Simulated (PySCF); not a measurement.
C$_{4}$H$_{11}$O$_{2}$ (SMILES COCC[OH+]C), charge +1, singlet, geometry from GFN2-xTB. Base run: PySCF with MP2/STO-3G.

Input for PySCF:
```python
from pyscf import gto, scf, mp

mol = gto.M(
    atom='''
C    -2.151560   -1.054353   -0.187000
O    -1.037066   -0.602829    0.564913
C    -0.740969    0.759780    0.443960
C     0.323263    1.035349   -0.630172
O     1.646239    0.692320   -0.086505
C     1.873565   -0.733662    0.088834
H    -3.060519   -0.524949    0.107581
H    -2.259088   -2.110624    0.045406
H    -1.992839   -0.931520   -1.262531
H    -0.356108    1.098641    1.411680
H    -1.635965    1.344452    0.203913
H     0.353005    2.099519   -0.865766
H     0.130603    0.448120   -1.532174
H     2.344771    1.050330   -0.671542
H     2.805482   -0.851175    0.638893
H     1.042110   -1.131258    0.673113
H     1.929361   -1.250151   -0.869566
''',
    basis='sto-3g',
    charge=1,
    spin=0,
    verbose=4,
)

mf = scf.RHF(mol)
mf.kernel()

pt = mp.MP2(mf)
pt.kernel()
print('E(MP2) = %.10f' % pt.e_tot)
```

Each row names what was changed in the base input (with any setting that the change needs).

```json
[
 {"change": "base", "ΔE vs base (eV)": "0.00", "SCF-reference <S^2>": "0.000", "SCF cycles": "9"},
 {"change": "charge = 1; multiplicity = 3", "ΔE vs base (eV)": "8.83", "SCF-reference <S^2>": "2.029", "SCF cycles": "16"},
 {"change": "reference = unrestricted", "ΔE vs base (eV)": "0.00", "SCF-reference <S^2>": "0.000", "SCF cycles": "10"},
 {"change": "charge = 3; multiplicity = 1", "ΔE vs base (eV)": "33.69", "SCF-reference <S^2>": "0.000", "SCF cycles": "16"},
 {"change": "charge = 2; multiplicity = 4", "ΔE vs base (eV)": "22.58", "SCF-reference <S^2>": "3.774", "SCF cycles": "22"},
 {"change": "charge = 0; multiplicity = 2", "ΔE vs base (eV)": "2.94", "SCF-reference <S^2>": "0.773", "SCF cycles": "15"},
 {"change": "charge = 2; multiplicity = 2", "ΔE vs base (eV)": "11.23", "SCF-reference <S^2>": "0.759", "SCF cycles": "15"},
 {"change": "charge = 1; multiplicity = 5", "ΔE vs base (eV)": "21.78", "SCF-reference <S^2>": "6.030", "SCF cycles": "21"}
]
```

Open shells are given as the SCF converged; they aren't shown to be the lowest states, and a large step between rows can be another state.

All states are at the same geometry, so the differences are vertical. Another spin state of an ion may lie lower. Anions depend strongly on diffuse functions, and one that lies above the neutral species isn't bound at this level. A row whose <S^2> is well above S(S+1) is a mixture of spin states.
